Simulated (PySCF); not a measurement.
Rows and methods have been separated. Pair them.

C₄H₇BO.
InChI=1S/C4H7BO/c1-4-5(2)6-3/h1H,2-3H3

The closed-shell ground state was solved 7 times with PySCF (density fitting, gas phase), always in the pcSseg-1 basis (137 functions), with these functionals: B97-2, BHandHLYP, BP86, CAM-B3LYP, HF, mPW1PW91 and wB97X-D. One conformer (not necessarily the lowest) at the PBE0-D3(BJ)/def2-SVP geometry, without solvent, vibrations or thermal averaging.

| row | total energy (Eh) | HOMO (eV) | LUMO (eV) | dipole (D) |
| --- | --- | --- | --- | --- |
| P | -256.6733 | -6.89 | -1.84 | 1.47 |
| Q | -256.5261 | -9.15 | 0.26 | 1.62 |
| R | -256.5476 | -9.42 | 0.34 | 1.58 |
| S | -255.0539 | -10.83 | 2.91 | 1.72 |
| T | -256.6089 | -8.08 | -0.84 | 1.54 |
| U | -256.5831 | -7.79 | -0.85 | 1.52 |
| V | -256.5892 | -9.96 | 1.00 | 1.57 |

Which functional belongs to which row?

P = BP86, Q = BHandHLYP, R = CAM-B3LYP, S = HF, T = mPW1PW91, U = B97-2, V = wB97X-D. By rising HOMO–LUMO gap: BP86 (GGA) 5.05 eV; B97-2 (global hybrid, 21 % exact exchange) 6.94 eV; mPW1PW91 (global hybrid, 25 % exact exchange) 7.24 eV; BHandHLYP (global hybrid, 50 % exact exchange) 9.41 eV; CAM-B3LYP (range-separated hybrid) 9.76 eV; wB97X-D (range-separated hybrid) 10.96 eV; HF (all exact exchange) 13.74 eV. Total energies of different functionals aren't bounds to one another; each is stationary for its own functional.

Conformer computed: `[CH:1]#[C:2][B:3]([CH3:4])[O:5][CH3:6]`: C2–B3–O5–C6 0°.

The pairwise dispersion term of wB97X-D wasn't added to the energies; at a given geometry it leaves orbitals and properties as they are.

Wall time of the runs with 13 atoms in the input: HF/pcSseg-1 NMR shielding, 5.3 s; BHandHLYP/pcSseg-1 NMR shielding, 10 s; B97-2/pcSseg-1 NMR shielding, 10 s; mPW1PW91/pcSseg-1 NMR shielding, 11 s; wB97X-D/pcSseg-1 NMR shielding, 14 s; CAM-B3LYP/pcSseg-1 NMR shielding, 14 s; BP86/pcSseg-1 NMR shielding, 17 s. They ran on one thread of Arm Neoverse V1. Each time covers all that its run computed. The hosts were shared with other jobs, which can slow a run.
